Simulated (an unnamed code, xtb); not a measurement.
# Isomers of CH9NOSi2 in order of energy

3 gas-phase structures of CH9NOSi2, from a drawn sample of its isomers (lower ones may exist). Each was relaxed with GFN2-xTB; where two conformers were screened, the lower at r2SCAN-D4/def2-SVP is listed:

A. `CN[SiH2]O[SiH3]`, a singlet
B. `C[Si@H](N)O[SiH3]`, a singlet
C. `CN([SiH3])[SiH2]O`, a singlet

Task: Make a reasoned guess at their ranking by r2SCAN-D4/def2-SVP single-point energy.

Result: Calculated order at r2SCAN-D4/def2-SVP: B (0.0), A (19.6), C (29.1) kcal/mol.

Energies above the lowest of each column, in kcal/mol; the last columns are at PBE0-D3(BJ)/def2-SVP geometries:

```tsv
structure	GFN2-xTB	HF/STO-3G	r2SCAN-D4/def2-SVP	PBE0-D3(BJ)/def2-SVP	CCSD(T)/def2-SVP + ΔMP2/def2-TZVPP
B	5.1	0.0	0.0	0.0	0.0
A	0.0	15.4	19.6	18.0	20.4
C	20.7	17.1	29.1	29.3	32.3
```

CCSD(T)/def2-SVP + ΔMP2/def2-TZVPP puts B lowest; GFN2-xTB picks A. Flexible structures stand in one conformer each, not always the lowest. The ΔMP2 step shifts differences by up to 4.0 kcal/mol, which makes them less sure. ΔMP2 is the change of the MP2 energy from the smaller to the larger basis.

Programs: unnamed code, xtb 6.7.1.

Wall time of the runs with 14 atoms in the input: unnamed code (15 runs), 0.35 s to 2.7 min each. They ran on 2 threads of Intel Xeon at 2.7 GHz. Each time covers all that its run computed. The hosts were shared with other jobs. The unnamed code was a development build.
